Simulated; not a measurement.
Ligand-field states of C10H12CuF6O6 (relaxed from a model of cis-Cu(H2O)2(tfac)2, whose bonding it doesn't keep) at its PBE-D4/def2-SVP geometry (relaxed as a doublet).

```xyz
35

Cu   -0.3194   -1.0182    0.5125
O    -0.2992    0.4839    3.3860
H    -1.1581    0.5238    2.9047
H     0.3095    0.8419    2.6890
O    -0.1236   -1.8912    2.3612
H    -0.1218   -1.0465    2.9462
H     0.7977   -2.2172    2.3592
O     1.0399    0.6414    1.0354
C     2.1348    0.8187    0.4194
C     2.8389    2.1435    0.6209
C     2.7443   -0.1619   -0.4222
C     2.2929   -1.4796   -0.5623
C     3.1466   -2.4606   -1.3996
F     3.5621   -3.4855   -0.6239
F     4.2437   -1.8793   -1.9353
F     2.4139   -2.9695   -2.4075
O     1.2613   -2.0482   -0.0685
H     3.1161    2.2489    1.6908
H     2.1343    2.9691    0.3935
H     3.7486    2.2531    0.0029
H     3.6733    0.1047   -0.9393
O    -1.9162   -0.0598    1.1829
C    -2.7847    0.5432    0.4573
C    -3.8734    1.2658    1.2143
C    -2.7771    0.5767   -0.9571
C    -1.7838   -0.0309   -1.7452
C    -1.8707    0.1120   -3.2835
F    -0.7965    0.7888   -3.7391
F    -2.9801    0.7763   -3.6809
F    -1.8825   -1.1023   -3.8633
O    -0.7733   -0.6998   -1.3727
H    -3.4187    2.0667    1.8342
H    -4.3676    0.5608    1.9131
H    -4.6298    1.7152    0.5465
H    -3.5817    1.1158   -1.4698
```

CASSCF(9,5) on the Cu 3d shell in def2-SVP, averaged with equal weights over 5 doublets, then SC-NEVPT2; no spin–orbit coupling. The space holds no ligand orbitals and no second d shell, so covalent complexes are described poorly.

Task: Estimate the states' energies above the lowest.

Result: 
| state | CASSCF (eV) | NEVPT2 (eV) |
| --- | --- | --- |
| doublet 1 | 0.00 | 0.00 |
| doublet 2 | 0.91 | 1.13 |
| doublet 3 | 1.00 | 1.34 |
| doublet 4 | 1.14 | 1.45 |
| doublet 5 | 1.17 | 1.51 |
The lowest NEVPT2 state is a doublet. It took 5.3 min on 2 threads of AMD EPYC 7R13 on a shared host and a share (18 GiB) of an NVIDIA H100 80GB HBM3, peak host memory 4.4 GiB.
